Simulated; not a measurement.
Reaction (substitution at a C–Cl bond): `CC(Cl)[SiH2]N` + NH₃ → `CC(N)[SiH2]N` + HCl

Isolated molecules relaxed with PBE0-D4/def2-TZVP; ΔE leaves out vibrations. CBS: MP2 limit from def2 TZ/QZ plus the TZ coupled-cluster correction, frozen cores. This one scheme is used for every species. Functionals use def2-TZVPP. B3LYP here is the variant with VWN-RPA as its local correlation; programs differ in this. One conformer a species, not always the lowest.

```json
{"level": "PBE-D4", "ΔE (kJ/mol)": "26.5", "difference from CCSD(T)/CBS": "-0.5"}
{"level": "r2SCAN-D4", "ΔE (kJ/mol)": "27.9", "difference from CCSD(T)/CBS": "0.9"}
{"level": "PBE0-D4", "ΔE (kJ/mol)": "25.0", "difference from CCSD(T)/CBS": "-2.0"}
{"level": "B3LYP-D4", "ΔE (kJ/mol)": "26.9", "difference from CCSD(T)/CBS": "-0.1"}
{"level": "ωB97X-V", "ΔE (kJ/mol)": "23.8", "difference from CCSD(T)/CBS": "-3.2"}
{"level": "ωB97M-V", "ΔE (kJ/mol)": "25.1", "difference from CCSD(T)/CBS": "-1.9"}
{"level": "B2PLYP", "ΔE (kJ/mol)": "26.3", "difference from CCSD(T)/CBS": "-0.7"}
{"level": "PBE", "ΔE (kJ/mol)": "26.1", "difference from CCSD(T)/CBS": "-0.9"}
{"level": "r2SCAN", "ΔE (kJ/mol)": "27.9", "difference from CCSD(T)/CBS": "0.9"}
{"level": "PBE0", "ΔE (kJ/mol)": "24.5", "difference from CCSD(T)/CBS": "-2.5"}
{"level": "B3LYP", "ΔE (kJ/mol)": "25.9", "difference from CCSD(T)/CBS": "-1.1"}
{"level": "HF/def2-TZVPP", "ΔE (kJ/mol)": "24.9", "difference from CCSD(T)/CBS": "-2.1"}
{"level": "MP2/def2-TZVPP", "ΔE (kJ/mol)": "26.1", "difference from CCSD(T)/CBS": "-0.9"}
{"level": "SCS-MP2/def2-TZVPP", "ΔE (kJ/mol)": "25.3", "difference from CCSD(T)/CBS": "-1.7"}
{"level": "CCSD/def2-TZVPP", "ΔE (kJ/mol)": "20.8", "difference from CCSD(T)/CBS": "-6.2"}
{"level": "CCSD(T)/def2-TZVPP", "ΔE (kJ/mol)": "22.3", "difference from CCSD(T)/CBS": "-4.7"}
{"level": "HF/def2-QZVPP", "ΔE (kJ/mol)": "25.0", "difference from CCSD(T)/CBS": "-2.0"}
{"level": "MP2/def2-QZVPP", "ΔE (kJ/mol)": "28.8", "difference from CCSD(T)/CBS": "1.8"}
{"level": "SCS-MP2/def2-QZVPP", "ΔE (kJ/mol)": "27.7", "difference from CCSD(T)/CBS": "0.7"}
{"level": "HF/CBS(def2)", "ΔE (kJ/mol)": "25.0", "difference from CCSD(T)/CBS": "-2.0"}
{"level": "MP2/CBS(def2)", "ΔE (kJ/mol)": "30.8", "difference from CCSD(T)/CBS": "3.8"}
{"level": "CCSD/CBS(def2)", "ΔE (kJ/mol)": "25.4", "difference from CCSD(T)/CBS": "-1.6"}
{"level": "CCSD(T)/CBS", "ΔE (kJ/mol)": "27.0", "difference from CCSD(T)/CBS": "0"}
```

Largest T1 diagnostic among the species: 0.010.

CCSD(T)/CBS has its own doubt, a few kJ/mol and more with outer-core shells, so smaller differences from it don't rank the levels.

Wall times of runs on species here (2 to 15 atoms): B97M-V/def2-TZVPP single point (2 runs), 0.7 to 1.2 s each on 2 threads; PBE-D4/def2-TZVPP single point (4 runs), 0.25 to 2.8 s each on 2 to 4 threads; r2SCAN-D4/def2-TZVPP single point (4 runs), 0.6 to 5.5 s each on 2 to 4 threads; CCSD(T)/def2-QZVPP single point (2 runs), 0.95 to 10 s each on 2 threads; PBE0-D4/def2-TZVP relaxation (4 runs), 0.65 to 36 s each on 2 to 4 threads; CCSD(T)/def2-TZVPP single point (4 runs), 0.25 s to 12 min each on 2 to 4 threads. They ran on AMD EPYC 7R13 or Arm Neoverse V2 (where recorded). Some hosts were shared, and the program was a development build.
